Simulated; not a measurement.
Charge is removed step by step from the 3s down level of the polonium ion Po3+, starting from [Ne] 3s(up 1, down 1) 3p6 3d10 4s2 4p6 4d10 4f14 5s2 5p6 5d10 6s2 6p1. All-electron calculation, scalar-relativistic Kohn-Sham, PBE, spin-polarised, spherical densities, finite nucleus; open shells are filled with parallel spins first (spin-orbit coupling, left out, can overturn this in heavy ions); Fermi nuclear charge, rms radius 5.5628 fm. Program: a radial shooting solver on a logarithmic mesh with Libxc functionals.

removed (e)  E - E(0) (eV)  eigenvalue (eV)  E minus straight line (eV)
0                    0.000          -4112.8                       0.000
0.25                1028.9          -4131.3                      -6.992
0.5                 2062.5          -4149.9                      -9.342
0.75                3100.7          -4168.6                      -7.020
1                   4143.6          -4187.4                       0.000

Removing the whole electron costs 4143.6 eV by Delta-SCF, against 4112.8 eV from minus the eigenvalue at the starting occupation. Slater's transition state (half an electron removed) gives 4149.9 eV. Integrating minus the eigenvalue over the occupation (Janak's theorem) gives 4149.9 eV. In this scalar-relativistic scheme the density is built from large components alone, so the theorem holds only approximately. The mean slope of the eigenvalue, de/dn, is 74.6 eV per electron.

Run times: 5 timed runs behind this took 0.24 to 0.27 s of wall time each (median 0.25 s), on one thread (processor not recorded).
